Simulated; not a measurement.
The gradient vanishes at this geometry of GeH2F2 (point group C2v).

```xyz
5

Ge    -0.0866    -0.0866     0.0084
F      1.6934    -0.0253    -0.0806
F     -0.0253     1.6934    -0.0806
H     -1.6626     0.0812     0.0764
H      0.0812    -1.6626     0.0764
```
Charge 0, spin multiplicity 1.

### Question
Is this stationary point a minimum or a saddle point for PBE-D3(BJ)/def2-TZVP, restricted? Give the evidence from the Hessian.

### Answer
First-order saddle, 686i cm⁻¹. Vibrational wavenumbers (cm⁻¹): 686i, 341, 562, 634, 645, 795 (the lowest ones). The lowest imaginary mode moves mainly H4, H5. Stepping along it and relaxing lowers the energy by 52.7 kcal/mol: the bonds are kept, in a shape that is tetrahedral (that point against this one: Ge–H 1.54 against 1.59 Å; sorted bond angles differing by up to 64°), and the point group is then C2v (minimum). The finite-difference Hessian keeps the D3 coordination weights fixed.
